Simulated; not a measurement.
La XI, configuration [Ar] 3d10 4s2 4p5.5 4d10 5s1 4f0.5 (fractional occupations, a model configuration).

Calculated with a radial shooting solver on a logarithmic mesh with Libxc functionals: Dirac Kohn-Sham, PBE, spin-unpolarised, spherical densities, point nucleus; open shells fill j = l - 1/2 first.

Energy parts (eV):
| part | energy |
|---|---|
| total | -230439.13 |
| kinetic | 246664.16 |
| electron-nucleus | -553715.72 |
| Hartree | 82030.34 |
| exchange-correlation | -5417.92 |

Orbitals (lengths in bohr, moments of r in powers of bohr; r(max) is where P^2 peaks):
| orbital | occ. | eigenvalue (eV) | <r> | <r^4> | r(max) | small-component weight |
|---|---|---|---|---|---|---|
| 1s1/2 | 2 | -38874.24 | 0.02507 | 1.917e-06 | 0.01607 | 4.44e-02 |
| 2s1/2 | 2 | -6311.911 | 0.1070 | 0.0003175 | 0.09107 | 9.62e-03 |
| 2p1/2 | 2 | -5961.656 | 0.08989 | 0.0002003 | 0.06949 | 9.66e-03 |
| 2p3/2 | 4 | -5548.300 | 0.09599 | 0.0002478 | 0.07465 | 9.09e-03 |
| 3s1/2 | 2 | -1465.263 | 0.2846 | 0.01303 | 0.2605 | 2.93e-03 |
| 3p1/2 | 2 | -1317.596 | 0.2744 | 0.01218 | 0.2471 | 2.87e-03 |
| 3p3/2 | 4 | -1236.898 | 0.2864 | 0.01430 | 0.2583 | 2.72e-03 |
| 3d3/2 | 4 | -978.4108 | 0.2574 | 0.01106 | 0.2081 | 2.60e-03 |
| 3d5/2 | 6 | -961.1278 | 0.2611 | 0.01162 | 0.2112 | 2.55e-03 |
| 4s1/2 | 2 | -408.7924 | 0.6498 | 0.3272 | 0.6068 | 9.09e-04 |
| 4p1/2 | 2 | -354.1193 | 0.6682 | 0.3803 | 0.6167 | 8.47e-04 |
| 4p3/2 | 3.5 | -336.6213 | 0.6938 | 0.4403 | 0.6404 | 7.99e-04 |
| 4d3/2 | 4 | -246.4839 | 0.7426 | 0.6356 | 0.6614 | 6.68e-04 |
| 4d5/2 | 6 | -243.3590 | 0.7511 | 0.6636 | 0.6690 | 6.56e-04 |
| 5s1/2 | 1 | -162.1226 | 1.369 | 5.980 | 1.310 | 2.82e-04 |
| 5p1/2 | 0 | -143.6397 | 1.454 | 7.697 | 1.388 | 2.55e-04 |
| 4f5/2 | 0.5 | -140.2248 | 0.8872 | 1.618 | 0.6912 | 4.16e-04 |
| 4f7/2 | 0 | -139.8187 | 0.8910 | 1.642 | 0.6946 | 4.13e-04 |
| 5p3/2 | 0 | -139.4399 | 1.497 | 8.601 | 1.432 | 2.45e-04 |
| 5d3/2 | 0 | -110.2258 | 1.699 | 14.63 | 1.627 | 2.00e-04 |
| 5d5/2 | 0 | -109.4881 | 1.711 | 15.04 | 1.641 | 1.98e-04 |
| 6s1/2 | 0 | -88.3204 | 2.387 | 53.46 | 2.427 | 1.37e-04 |
| 5f5/2 | 0 | -77.8293 | 2.088 | 35.75 | 2.058 | 1.48e-04 |
| 5f7/2 | 0 | -77.7056 | 2.092 | 36.01 | 2.063 | 1.48e-04 |

The highest occupied level is 4f5/2 at -140.22 eV. The configuration is held as typed, so some empty levels lie below it. Summed over all electrons, <r^2> = 14.50 bohr^2, which gives a Langevin (diamagnetic) susceptibility term of -11.5 x 10^-6 cm^3/mol.

Run time: the run behind this needed 0.21 s (wall time) on one thread (processor not recorded).
